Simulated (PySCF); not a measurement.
Point-charge models of `FC1=C(F)CCC=C1` against its computed dipole.

Coordinates (PBE0-D3(BJ)/def2-SVP, Å) and charges (e) from the PBE0/pcSseg-1 density (PySCF):

| atom | x | y | z | Mulliken | IAO | Hirshfeld | ESP-fitted |
| --- | --- | --- | --- | --- | --- | --- | --- |
| F1 | 2.420 | 1.472 | -0.389 | -0.2708 | -0.2606 | -0.0841 | -0.1756 |
| C2 | 1.293 | 0.772 | -0.259 | +0.2463 | +0.2185 | +0.0467 | +0.2518 |
| C3 | 0.085 | 1.347 | -0.362 | +0.1874 | +0.2412 | +0.0652 | +0.1278 |
| F4 | -0.058 | 2.643 | -0.625 | -0.2613 | -0.2531 | -0.0773 | -0.1616 |
| C5 | -1.160 | 0.524 | -0.315 | -0.2135 | -0.2761 | -0.0718 | -0.1866 |
| C6 | -0.972 | -0.714 | 0.558 | -0.1907 | -0.2583 | -0.0626 | -0.0710 |
| C7 | 0.348 | -1.390 | 0.319 | -0.1444 | -0.1468 | -0.0411 | -0.1700 |
| C8 | 1.419 | -0.660 | -0.034 | -0.1596 | -0.1861 | -0.0681 | -0.3371 |
| H9 | -1.431 | 0.234 | -1.350 | +0.1471 | +0.1456 | +0.0426 | +0.1012 |
| H10 | -1.987 | 1.145 | 0.061 | +0.1465 | +0.1598 | +0.0515 | +0.1112 |
| H11 | -1.810 | -1.411 | 0.409 | +0.1353 | +0.1502 | +0.0495 | +0.0801 |
| H12 | -1.009 | -0.417 | 1.626 | +0.1454 | +0.1462 | +0.0424 | +0.0782 |
| H13 | 0.446 | -2.462 | 0.508 | +0.1114 | +0.1536 | +0.0515 | +0.1469 |
| H14 | 2.412 | -1.098 | -0.156 | +0.1209 | +0.1660 | +0.0555 | +0.2046 |

**Question.** Form Σ q r in debye for every column and set it beside the full dipole.

**Answer.** The full density gives (-1.71, -2.31, 0.52) D, 2.92 D in size; dipole vectors point from the negative to the positive end.

```
    scheme     μx     μy    μz  size (D)  share of the full size (%)  angle to the full dipole (°)
  Mulliken  -3.37  -3.71  0.95      5.10                         174                             6
       IAO  -2.56  -3.88  0.88      4.73                         162                             3
 Hirshfeld  -1.15  -1.45  0.36      1.88                          64                             2
ESP-fitted  -1.74  -2.34  0.51      2.96                         101                             0
```

**Question.** Which set comes closest?

**Answer.** Length of the difference vector: ESP-fitted 0.04 D, Hirshfeld 1.05 D, IAO 1.82 D, Mulliken 2.21 D. Closest: ESP-fitted. 

**Question.** What is left for the Hirshfeld atoms' own dipoles?

**Answer.** The shares of the density sum to the whole, so what Σ q r misses lies in dipoles about the nuclei. The atomic dipoles sum to (-1.71, -2.31, 0.52) − (-1.15, -1.45, 0.36) = (-0.56, -0.86, 0.16) D, 1.05 D in size.

**Question.** With the origin at the mean of the coordinates, (0.000, -0.001, -0.001) Å, which are the largest single terms, by size, of the IAO dipole along the direction of the full one?

**Answer.** F1 +3.32, F4 +2.64, H11 +1.62, C6 -1.53, C2 -1.48 D; all 14 atoms together +4.73 D. The single terms depend on the origin, their sum doesn't.

**Question.** Give the size of the full dipole in other units.

**Answer.** 2.92 D = 1.151 au = 0.609 e·Å = 9.75 × 10⁻³⁰ C·m.

Isolated species at its PBE0-D3(BJ)/def2-SVP geometry (one conformer only).

These values come from a run that also computed NMR shieldings. Hardware: Arm Neoverse N1, one thread, no GPU, shared host with 64 logical CPUs at a one-minute load of 56. Cost: 36 s wall, 1.0 GiB resident at most.
